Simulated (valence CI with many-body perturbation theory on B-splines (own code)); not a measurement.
# At3+: key properties

Method: valence CI with perturbative core correlation (CI+MBPT): four valence electrons over a frozen Dirac-Fock core [Xe] 4f14 5d10, radial functions for each j: 9 s, 9 p, 8 d, 6 f, 3 g, 1 h, with the one-electron correlation potential Σ1 (screened to all orders), the two-electron term Σ2, the three-electron term Σ3, Breit, model QED; selected single and double excitations, second order for the rest, scaled by the run's own slope (own B-spline code, finite nucleus).

No measured spectrum was set against this ion. As an estimate, levels hold to about 250 cm⁻¹ or 0.2 % of their energy and the worst to 1 %, as in measured heavy ions of charge 2 to 7; those with d or f electrons hold less well.

Levels are named by their leading jj configuration (3d3/2^4 stands for four electrons in 3d with j = 3/2), which in mixed levels can hold well under half, so a name can repeat and another be missing.

Rates and lifetimes use the calculated energies. Strong lines usually hold to 10 to 20 %, long lifetimes can be off by a factor of two.

(1) What is the ground level?

(2) What are the static dipole polarisabilities of the lowest levels?

(3) Among levels below 23.754 eV, which E1 lines absorb most strongly from the ground level?

(4) How well does LS coupling describe the low levels?

(5) What is the ionisation energy?

(6) Name the longest-lived excited levels whose lifetime is computed, and their main decay.

(7) Where does the other parity begin?

## Answers

(1) (6s^2 6p1/2^2) J=0, composition 77 % 6s2 6p2 3P + 21 % 6s2 6p2 1S.

(2) (6s^2 6p1/2^2) J=0 9.44; (6s^2 6p1/2 6p3/2) J=1 10.9 (tensor -0.20); (6s^2 6p1/2 6p3/2) J=2 10.9 (tensor -0.36) bohr³, of which the core gives 1.79.

(3) to (6s^2 6p1/2 6d3/2) J=1 at 65.27 nm, f = 3.16; to (6s^2 6p1/2 7s) J=1 at 68.30 nm, f = 0.150; to (6s 6p1/2^2 6p3/2) J=1 at 77.45 nm, f = 0.104.

(4) Among the lowest 20 levels the leading LS term, summed over configurations, holds 65 % on average. For single configurations the figures are 57 % in LS and 77 % in jj coupling. Terms mix most in the J = 2 level at 20.623 eV, where the leading one holds 38 %.

(5) 39.814 eV; NIST lists 39.65 eV (semi-empirical).

(6) (6s^2 6p1/2 6p3/2) J=2 at 3.927 eV lives 77.7 ms, mostly by E2 to (6s^2 6p1/2^2) J=0; (6s^2 6p1/2 6p3/2) J=1 at 3.317 eV lives 3.75 ms, mostly by M1 to (6s^2 6p1/2^2) J=0; (6s^2 6p3/2 6d5/2) J=4 at 21.898 eV lives 3.23 ms, mostly by M1 to (6s^2 6p1/2 6d5/2) J=3.

(7) At (6s 6p1/2^2 6p3/2) J=2, 14.143 eV.

Time and hardware: the run behind this took 2.2 min of wall time on one thread of Arm Neoverse V2. The host was shared with other jobs.
